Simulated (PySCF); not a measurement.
Isomers of C8H9Cl.

All values: B3LYP/def2-SVPD (PySCF) at PBE0-D3(BJ)/def2-SVP geometries, gas phase, one conformer each. Core orbitals are frozen in the response; Δα² is half the sum of the squared differences of the principal polarisabilities.

Problem. Rank by HOMO–LUMO gap, lowest first.
A. `[CH:1]#[C:2][C@:3]1([CH2:4][Cl:5])[CH:6]=[CH:7][CH2:8][CH2:9]1` with C2–C3–C4–Cl5 60°, C2–C3–C6–C7 -138°, C6–C7–C8–C9 14°, C7–C8–C9–C3 -23°, C2–C3–C9–C8 145°
B. `[CH3:1][CH2:2][c:3]1[cH:4][cH:5][cH:6][c:7]([Cl:8])[cH:9]1` with C1–C2–C3–C4 -89°
C. `[Cl:1]/[CH:2]=[CH:3]/[C:4]#[C:5][CH:6]1[CH2:7][CH2:8][CH2:9]1` with C5–C6–C7–C8 143°, C6–C7–C8–C9 -20°, C7–C8–C9–C6 20°, C5–C6–C9–C8 -143°

Solution. C (5.15 eV), B (6.08 eV), A (6.62 eV).

Problem. Rank by polarisability anisotropy Δα, highest first.
A. `[CH3:1][CH2:2][c:3]1[cH:4][cH:5][cH:6][c:7]([Cl:8])[cH:9]1` with C1–C2–C3–C4 -89° (1-chloro-3-ethylbenzene)
B. `[CH:1]#[C:2][C:3]([Cl:4])=[C:5]1[CH2:6][CH2:7][CH2:8][CH2:9]1` with C3–C5–C6–C7 171°, C5–C6–C7–C8 30°, C6–C7–C8–C9 -39°, C7–C8–C9–C5 33°
C. `[CH:1]#[C:2][C@:3]1([CH2:4][Cl:5])[CH:6]=[CH:7][CH2:8][CH2:9]1` with C2–C3–C4–Cl5 60°, C2–C3–C6–C7 -138°, C6–C7–C8–C9 14°, C7–C8–C9–C3 -23°, C2–C3–C9–C8 145°
D. `[Cl:1]/[CH:2]=[CH:3]/[C:4]#[C:5][CH:6]1[CH2:7][CH2:8][CH2:9]1` with C5–C6–C7–C8 143°, C6–C7–C8–C9 -20°, C7–C8–C9–C6 20°, C5–C6–C9–C8 -143°

Solution. D (15.94 Å³), B (9.27 Å³), A (8.75 Å³), C (5.11 Å³).

Problem. Rank by HOMO energy, lowest first.
A. `[Cl:1][CH2:2][C:3]1=[CH:4][C:5]2([CH:6]=[CH:7]1)[CH2:8][CH2:9]2` with Cl1–C2–C3–C4 121°
B. `[Cl:1]/[CH:2]=[CH:3]/[C:4]#[C:5][CH:6]1[CH2:7][CH2:8][CH2:9]1` with C5–C6–C7–C8 143°, C6–C7–C8–C9 -20°, C7–C8–C9–C6 20°, C5–C6–C9–C8 -143°
C. `[CH:1]#[C:2][C@:3]1([CH2:4][Cl:5])[CH:6]=[CH:7][CH2:8][CH2:9]1` with C2–C3–C4–Cl5 60°, C2–C3–C6–C7 -138°, C6–C7–C8–C9 14°, C7–C8–C9–C3 -23°, C2–C3–C9–C8 145°
D. `[CH3:1][CH2:2][c:3]1[cH:4][cH:5][cH:6][c:7]([Cl:8])[cH:9]1` with C1–C2–C3–C4 -89°

Solution. C (-7.20 eV), D (-6.84 eV), B (-6.45 eV), A (-6.22 eV).

All values together:

```json
{"SMILES": "ClCC1=CC2(C=C1)CC2", "μ (D)": "3.10", "HOMO (eV)": "-6.22", "LUMO (eV)": "-1.11", "α (Å³)": "16.16", "Δα (Å³)": "9.05", "ΔSCF removal energy (eV)": "8.20"}
{"SMILES": "C#CC(Cl)=C1CCCC1", "μ (D)": "2.41", "HOMO (eV)": "-6.43", "LUMO (eV)": "-1.18", "α (Å³)": "16.51", "Δα (Å³)": "9.27", "ΔSCF removal energy (eV)": "8.35"}
{"SMILES": "CCc1cccc(Cl)c1", "μ (D)": "2.06", "HOMO (eV)": "-6.84", "LUMO (eV)": "-0.76", "α (Å³)": "16.21", "Δα (Å³)": "8.75", "ΔSCF removal energy (eV)": "8.76"}
{"SMILES": "Cl/C=C/C#CC1CCC1", "μ (D)": "2.26", "HOMO (eV)": "-6.45", "LUMO (eV)": "-1.30", "α (Å³)": "17.96", "Δα (Å³)": "15.94", "ΔSCF removal energy (eV)": "8.36"}
{"SMILES": "C#C[C@]1(CCl)C=CCC1", "μ (D)": "2.29", "HOMO (eV)": "-7.20", "LUMO (eV)": "-0.58", "α (Å³)": "15.47", "Δα (Å³)": "5.11", "ΔSCF removal energy (eV)": "9.10"}
```

Conformers: `[Cl:1][CH2:2][C:3]1=[CH:4][C:5]2([CH:6]=[CH:7]1)[CH2:8][CH2:9]2` with Cl1–C2–C3–C4 121°; `[CH:1]#[C:2][C:3]([Cl:4])=[C:5]1[CH2:6][CH2:7][CH2:8][CH2:9]1` with C3–C5–C6–C7 171°, C5–C6–C7–C8 30°, C6–C7–C8–C9 -39°, C7–C8–C9–C5 33°; `[CH3:1][CH2:2][c:3]1[cH:4][cH:5][cH:6][c:7]([Cl:8])[cH:9]1` with C1–C2–C3–C4 -89°; `[Cl:1]/[CH:2]=[CH:3]/[C:4]#[C:5][CH:6]1[CH2:7][CH2:8][CH2:9]1` with C5–C6–C7–C8 143°, C6–C7–C8–C9 -20°, C7–C8–C9–C6 20°, C5–C6–C9–C8 -143°; `[CH:1]#[C:2][C@:3]1([CH2:4][Cl:5])[CH:6]=[CH:7][CH2:8][CH2:9]1` with C2–C3–C4–Cl5 60°, C2–C3–C6–C7 -138°, C6–C7–C8–C9 14°, C7–C8–C9–C3 -23°, C2–C3–C9–C8 145°.

Problem. By how much does the ΔSCF value exceed −ε(HOMO) over the species that have both?

Solution. By 1.89 to 1.98 eV, 1.93 eV on average, over 5 species.

Cost: 5 timed runs behind this (TDDFT B3LYP/def2-SVPD; inputs of 18 atoms) needed 2.1 to 8.8 min of wall time each (median 4.1 min), on one thread (processor not recorded).
